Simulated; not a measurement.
Reaction (redistribution): `[GeH3][SeH]` + `C=C[SiH2][GeH3]` → `[GeH3][Se][GeH3]` + `C=C[SiH3]`

Computed with an electronic-structure code on PBE0-D4/def2-TZVP structures; ΔE is electronic, products minus reactants. CCSD(T)/CBS adds triple-zeta CCSD(T) − MP2 to the extrapolated MP2 energy (def2 sets, frozen cores). DFT in def2-TZVPP. For Ge, Se outer-core shells are correlated without core-valence functions, which leaves a few kJ/mol of doubt a bond. Scalar relativity is left out up to krypton. One conformer a species, not always the lowest.

```
           species  PBE-D4 energy (Eh)
     `[GeH3][SeH]`         -4480.29291
 `C=C[SiH2][GeH3]`         -2446.95083
`[GeH3][Se][GeH3]`         -6558.20337
       `C=C[SiH3]`          -369.05382
```

(1) Work out ΔE.

Largest T1 diagnostic among the species: 0.012.

## Answers

(1) ΔE = (-6558.20337) + (-369.05382) − (-4480.29291) − (-2446.95083) = -0.01345 Eh = -35.3 kJ/mol. CCSD(T)/CBS gives -45.4 kJ/mol.

In def2-TZVPP, CCSD(T) changes the Hartree–Fock value by +11.7 kJ/mol (the triples alone add +0.3 kJ/mol) and MP2 changes it by +4.6 kJ/mol. From PBE to PBE0 (25 % exact exchange), in def2-TZVPP and without D4, ΔE moves by −4.3 kJ/mol.

Wall-clock times of runs on species here (6 to 12 atoms): PBE-D4/def2-TZVPP single point (4 runs), 1.6 to 2.8 s each; CCSD(T)/def2-TZVPP single point (4 runs), 19 s to 3.5 min each. They ran on 2 to 4 threads of various Arm Neoverse processors (where recorded). Some hosts were shared, so the times are rough. The program was a development build.
